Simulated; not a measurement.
Results of a calculation; reference values are marked as such.
Rn, configuration [Rn] (the NIST ground configuration). Level of theory: scalar-relativistic Kohn-Sham, LDA (Slater exchange, VWN5 correlation), spin-polarised, spherical densities, point nucleus; hard spherical wall at 3 bohr (a radial shooting solver on a logarithmic mesh with Libxc functionals).

Normalised radial functions P(r) = r R(r), r in bohr:

```
   r/bohr * 5p, o 5d (the largest magnitude, 1.27, reaches the edge; | marks zero, & curves that meet)
 0.002587                             &
 0.002963                             &
 0.003395                             o*
  0.00389                             o*
 0.004457                             o*
 0.005106                             o*
  0.00585                             o*
 0.006702                             o *
 0.007678                             o *
 0.008797                             o *
  0.01008                             o  *
  0.01155                             o  *
  0.01323                             o   *
  0.01516                             o    *
  0.01736                             |o   *
  0.01989                             |o    *
  0.02279                             |o     *
  0.02611                             |o     *
  0.02992                             | o     *
  0.03427                             |  o   *
  0.03927                             |  o   *
  0.04463                             |   o *
  0.05113                             |   *o
  0.05858                             | *   o
  0.06711                            *|      o
  0.07689                         *   |       o
  0.08809                      *      |       o
   0.1009                    *        |       o
   0.1156                   *         |       o
   0.1325                   *         |     o
   0.1518                     *       |  o
   0.1739                          *  o
   0.1992                         o   |  *
   0.2282                     o       |        *
   0.2615                  o          |            *
   0.2996                 o           |              *
   0.3432                  o          |             *
   0.3932                     o       |       *
   0.4505                          o  *
   0.5161                    *        |   o
   0.5913           *                 |         o
   0.6775     *                       |               o
     0.77  *                          |                    o
   0.8822   *                         |                      o
    1.011      *                      |                      o
    1.158           *                 |                    o
    1.327                *            |                 o
     1.52                     *       |             o
    1.741                        *    |         o
    1.995                           * |      o
    2.286                            *|   o
    2.619                             * o
        3                             &
```

5p: eigenvalue -107.40 eV, 3 radial nodes at r = 0.0652, 0.187, 0.451 bohr, <r> = 0.876 bohr, 90 % of the charge inside 1.26 bohr. 5d: eigenvalue -27.081 eV, 2 radial nodes at r = 0.171, 0.480 bohr, <r> = 1.09 bohr, 90 % of the charge inside 1.63 bohr.

Timing: the calculation behind this needed 0.39 s of wall time on one thread (processor not recorded).
